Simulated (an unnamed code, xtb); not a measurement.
One start relaxed at several levels (xtb for GFN2-xTB, else the unnamed code in def2-SVP; the unnamed code runs restricted): Ge(Et)4 (intended: SMILES C[CH2][Ge]([CH2]C)([CH2]C)[CH2]C), torsions set: C1-C2-Ge3-C4 = 90 deg, C2-Ge3-C4-C5 = 120 deg.

```xyz
29

C     -2.4716     1.3273     0.6300
C     -1.8256     0.2863    -0.2734
Ge     0.1579     0.0473     0.0097
C      0.4990    -1.3678     1.3966
C      1.3120    -2.5367     0.8607
C      1.0528     1.7579     0.6070
C      0.1119     2.9446     0.7533
C      0.9845    -0.5212    -1.7316
C      0.4510    -1.8534    -2.2377
H     -2.3032     1.0874     1.6770
H     -2.0579     2.3151     0.4368
H     -3.5464     1.3677     0.4586
H     -2.3050    -0.6791    -0.1113
H     -2.0011     0.5542    -1.3145
H     -0.4531    -1.7310     1.7829
H      1.0265    -0.9093     2.2344
H      0.7703    -3.0505     0.0692
H      2.2586    -2.1904     0.4503
H      1.5251    -3.2566     1.6501
H      1.5454     1.5714     1.5615
H      1.8353     2.0027    -0.1120
H     -0.6640     2.7315     1.4858
H      0.6567     3.8291     1.0818
H     -0.3672     3.1749    -0.1959
H      0.8008     0.2553    -2.4752
H      2.0653    -0.5833    -1.6007
H      0.6297    -2.6393    -1.5070
H     -0.6212    -1.7949    -2.4149
H      0.9339    -2.1390    -3.1718
```
Charge 0, spin multiplicity 1.

PBE started from a stationary point reached with GFN2-xTB; PBE0 started from a stationary point reached with GFN2-xTB. Bonds are judged by distance (1.2 times the sum of covalent radii, 1.32 for bridging hydrogen, 1.5 where pieces are held stiffly; atoms across a flat four-ring of two O, N, S or halogen bridges, and doubly bridged s-block atoms, are not joined).

| level | first stationary point | lowering from it (kcal/mol) | final structure | point group | C–C bonds (Å) | C–Ge bonds (Å) | C–H bonds (Å) | lowest mode (cm⁻¹) | rough cost (core-s, shared machine) |
|---|---|---|---|---|---|---|---|---|---|
| GFN2-xTB | minimum | 0.0 | same bonds | C1 | 1.521 to 1.522 | 2.009 to 2.014 | 1.088 to 1.091 | 38 | - |
| PBE | very flat minimum (lowest mode 20 cm⁻¹; its symmetry is not resolved) | 0.0 | same bonds | C1 | 1.533 to 1.534 | 1.991 to 1.993 | 1.110 to 1.112 | 20 | 1000 (from a pre-relaxed start) |
| PBE0 | minimum | 0.0 | same bonds | C1 | ? | ? | ? | 25 | 5000 (from a pre-relaxed start) |

### Question
Estimate the withheld PBE0 entries.

### Answer

- PBE0, C–C bonds (Å): 1.525
- PBE0, C–Ge bonds (Å): 1.973 to 1.975
- PBE0, C–H bonds (Å): 1.101 to 1.104

GFN2-xTB: Another start of this set ends 0.35 kcal/mol lower at this level (same bonds; that end against this one: another conformation, C–C–Ge–C torsions 55/56/64° against 31/52/59/62°; S4).
PBE: Another start of this set ends 0.45 kcal/mol lower at this level (same bonds; that end against this one: another conformation, C–C–Ge–C torsions 58/62° against 43/55/56/58/60/65°; S4).
PBE0: Another start of this set ends 0.52 kcal/mol lower at this level (same bonds; that end against this one: another conformation, C–C–Ge–C torsions 57/63° against 41/55/57/58/60/64°; S4).
